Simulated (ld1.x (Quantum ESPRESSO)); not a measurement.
**PBE ultrasoft dataset for I (Z = 53), scalar-relativistic all-electron reference.**

```
Element                 : I
Generator               : ld1.x (Quantum ESPRESSO) 7.5
Type                    : ultrasoft
Functional              : PBE
Relativity              : scalar-relativistic
Frozen core             : [Kr] 4d10
Valence charge          : 7
Reference configuration : 5s2 5p5
Partial waves           : 5s (bound): rcut 1.85, rcutus 1.95 bohr; 5s channel at -0.65 Ry: rcut 1.85, rcutus 1.95 bohr; 5p (bound): rcut 1.75, rcutus 2.35 bohr; 5p channel at 0.2 Ry: rcut 1.75, rcutus 2.35 bohr; 5d channel at -0.15 Ry: rcut 2.05, rcutus 2.15 bohr; 5d channel at 0.6 Ry: rcut 2.05, rcutus 2.15 bohr
Local potential         : all-electron potential smoothed inside 2.15 bohr (lloc = -1)
Core correction         : a·sin(br)/r model core inside 1.10 bohr
Augmentation charge     : PSQ, inside the norm-conserving radii
```

All-electron outer shells of the reference configuration (PBE, scalar-relativistic, ld1.x):

| shell | level (eV) | outermost node (bohr) | outermost maximum (bohr) |
| --- | --- | --- | --- |
| 4p | -127.57 | 0.37 | 0.72 |
| 4d | -50.28 | 0.35 | 0.78 |
| 5s | -17.41 | 0.88 | 1.70 |
| 5p | -7.09 | 0.96 | 2.02 |

Problem. Does the generator finish with these settings?

Solution. Yes, a potential is produced and its reference levels are reproduced.

Problem. Estimate the cutoffs (Ry, on a coarse ladder) from which the occupation-weighted sum of valence levels, in a spherical-Bessel basis at the reference potential, stays within 10 and 1 mRy of its value at 400 Ry.

Solution. 10 Ry and 18 Ry.

Problem. Does the potential have ghost states?

Solution. Ghost state, extra bound levels that the all-electron valence spectrum of the same l lacks: d at -20.9 eV. A true bound ghost makes a file unfit for plane-wave use.

Problem. Is the overlap operator S = 1 + Σ q|β⟩⟨β| positive definite (Bessel basis up to 400 Ry)?

Solution. Yes: its lowest eigenvalue is 0.35 (s channel).

Problem. Tests: 5s2 5p4; 5s2 5p3; 5s2 5p2; 5s1 5p6; 5s2 5p5.3; 5s2 5p1; 5s1 5p5. Which has the largest error in its energy relative to the reference configuration, and how large is it?

Solution. 5s2 5p1, with -297 meV (all-electron minus pseudo) on +99.73 eV.

Run time: the calculation behind this took 1.3 s of wall time on one thread (processor not recorded).
